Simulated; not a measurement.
The numbers below are computed, except where a source is named.
Species: Sg2+. Configuration: [Hg] 5f14 6p5 6d3 7s1 6f1 (not the ground configuration). Level of theory: scalar-relativistic Kohn-Sham, PBE, spin-polarised, spherical densities, finite nucleus; open shells are filled with parallel spins first (spin-orbit coupling, left out, can overturn this in heavy ions); Fermi nuclear charge, rms radius 5.97 fm (estimated from 0.836 A^(1/3) + 0.57 fm) (a radial shooting solver on a logarithmic mesh with Libxc functionals).

Local quantities along the radius. ELF = 1/(1 + alpha^2) is the electron localisation function; alpha = (tau - tau_W)/tau_unif compares the Pauli kinetic energy density with that of the uniform gas (summed over spins). tau is taken from the large components.

```
   r/bohr * ELF (the largest magnitude, 1, reaches the edge; | marks zero)
0.0004742 |                                                      *
 0.000561 |                                                      *
0.0006583 |                                                      *
0.0007788 |                                                      *
0.0009212 |                                                      *
 0.001081 |                                                      *
 0.001279 |                                                      *
 0.001513 |                                                      *
 0.001775 |                                                      *
   0.0021 |                                                      *
 0.002484 |                                                      *
 0.002939 |                                                      *
 0.003449 |                                                      *
 0.004079 |                                                     *
 0.004826 |                                                     *
 0.005663 |                                                    *
 0.006699 |                                                  *
 0.007925 |                                             *
   0.0093 |                                      *
    0.011 |                           *
  0.01301 |                    *
  0.01527 |                 *
  0.01807 |                    *
  0.02137 |                           *
  0.02508 |                                   *
  0.02967 |                                        *
  0.03509 |                                        *
  0.04118 |                                    *
  0.04871 |                          *
  0.05763 |                   *
  0.06762 |                    *
     0.08 |                             *
  0.09463 |                                    *
   0.1119 |                                    *
   0.1314 |                            *
   0.1554 |                  *
   0.1838 |                     *
   0.2157 |                                *
   0.2552 |                                      *
   0.3019 |                                 *
   0.3542 |                     *
    0.419 |               *
   0.4957 |                           *
   0.5817 |                                  *
   0.6881 |                                 *
    0.814 |                           *
   0.9553 |                        *
     1.13 |                         *
    1.337 |                         *
    1.569 |                        *
    1.856 |                      *
    2.195 |                    *
    2.576 |                 *
    3.047 |          *
    3.605 |   *
    4.264 |*
    5.004 |*
    5.919 |*
    7.002 |*
    8.217 *
     9.72 *
     11.5 *
    13.49 *
```

On this mesh the ELF has minima near r = 0.015, 0.058, 0.16, 0.42 bohr, which separate the shells, and maxima near 0.035 (0.74), 0.095 (0.68), 0.26 (0.71), 0.58 (0.64), 1.3 (0.48).

Run time: the calculation behind this took 0.39 s of wall time on one thread (processor not recorded).
